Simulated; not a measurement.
Someone proposes this structure and relaxes it. B4Si2, start arrangement: octahedron, atoms in the order B-Si-B-B-B-Si.

```xyz
6

B      0.0000     0.0000     1.3414
Si     1.3360     0.0000     0.0000
B      0.0000     1.3360     0.0000
B     -1.3360     0.0000     0.0000
B      0.0000    -1.3360     0.0000
Si     0.0000     0.0000    -1.3414
```
Charge 0, spin multiplicity 1.

Q: Where does a relaxation with B3LYP (VWN5)-D3(BJ)/def2-TZVP, restricted as run take it?

A: After 9 energy evaluations the energy has fallen by 106.7 kcal/mol and the network of the start is kept, and the end is three-dimensional, 12 bonds (4 B with 4 neighbours, 2 Si with 4 neighbours). The end point (C2v): first-order saddle, 66i cm⁻¹. The lowest imaginary mode moves mainly B1, B4, B3, B5, Si2. The symmetry of the start probably held the run here.
Displaced along the imaginary mode, the structure relaxes by a further 20.8 kcal/mol and now the atoms rearrange to a network that is planar, 9 bonds (2 B with 3 neighbours, 2 B with 4 neighbours, 2 Si with 2 neighbours). No longer counted as bonds: Si2–B3 (2.17 → 3.60 Å), Si2–Si6 (2.57 → 5.09 Å), B5–Si6 (2.17 → 3.60 Å). The end point (C2h): minimum.

Final geometry:
```xyz
6

B      0.5345     0.4193     0.5372
Si     1.7091    -0.7954     1.7066
B     -0.3695     1.2918    -0.3699
B     -0.5373    -0.4193    -0.5345
B      0.3699    -1.2919     0.3695
Si    -1.7067     0.7954    -1.7089
```

The multiplicity was held at 1; other spin states were not compared, and one may lie lower. Bonds are judged by distance (1.2 times the sum of covalent radii, 1.32 for bridging hydrogen, 1.5 where pieces are held stiffly; atoms across a flat four-ring of two O, N, S or halogen bridges, and doubly bridged s-block atoms, are not joined).
